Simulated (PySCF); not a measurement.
Structure from NMR data

The spectra below were simulated for a compound C$_{5}$H$_{7}$ClN$_{2}$Si.

1H NMR (600 MHz, computed): δ 9.01 (d, 2H), 7.26 (t, 1H), 4.78 (t, 2H), 3.56 (t, 2H).

13C{1H} NMR (computed): δ 182.3 (C), 161.5 (CH, 2C), 126.0 (CH), 29.7 (CH2).

PySCF calculation with shielding tensors at PBE0/pcSseg-1 (GIAO) and coordinates at the GFN2-xTB level; rapidly exchanging positions averaged, isolated molecule, single conformer, relativity neglected.

Referencing at the same level of theory: 1H, 13C against TMS.

Q: Which of these isomers gave the spectra?
A. C=N[Si](Cl)(C#CC)N=C
B. ClC[SiH2]c1ncccn1
C. C=Cc1nccn1[SiH2]Cl
D. C=Nc1ccn([SiH2]Cl)c1
E. C=C(Cl)c1cncn1[SiH3]

A: B. 

1. The formula gives 4 degrees of unsaturation (1 ring in the answer).
2. 4 carbon signals for 5 carbons: some carbons are equivalent by symmetry or fast rotation.
3. Carbon types of the structure: 1 × C, 3 × CH, 1 × CH2, leaving 2 H on heteroatoms.
4. δC 182.3: substituted aromatic carbon next to a ring nitrogen.
5. δC 161.5: aromatic CH next to a ring nitrogen; the adjacent pyridine-type nitrogen withdraws density from it.
6. δC 126.0: aromatic CH; the aromatic region.
7. δH 9.01: hydrogen on an aromatic CH next to a ring nitrogen; ring current plus the neighbouring ring nitrogen.
8. δH 7.26: hydrogen on an aromatic CH; aromatic region.

The others: C=N[Si](Cl)(C#CC)N=C would give 3 signals for carbon-bound and other non-exchanging H, not 4; C=C(Cl)c1cncn1[SiH3] would give 5 carbon signals, not 4; C=Nc1ccn([SiH2]Cl)c1 would give 5 carbon signals, not 4; C=Cc1nccn1[SiH2]Cl would give 5 carbon signals, not 4.

Carbons that carry Cl, above all several Cl atoms, come out too deshielded, partly because spin–orbit coupling is missing. Shifts are as computed. Against solution values, carbons near 30 ppm lie about +3 ppm off and those near 130 ppm about +5 ppm; carbons on Cl a further +6 ppm. Of 1309 compounds with measured shifts, 239 miss one by over three times the rms of a fit or turn the order of signals round; such compounds aren't used in these exercises. No couplings were computed; multiplicities are counted from neighbouring protons, with m where these are inequivalent, close in shift, in a saturated or five-membered ring or joined by F or P, and br s for small geminal =CH2 splittings.

Time and hardware: 5 timed runs behind this (PBE0/pcSseg-1 NMR shielding; inputs of 16 atoms) took 35 to 77 s of wall time each (median 67 s), on one thread of Arm Neoverse N1 or Arm Neoverse V2. The hosts were shared with other jobs.
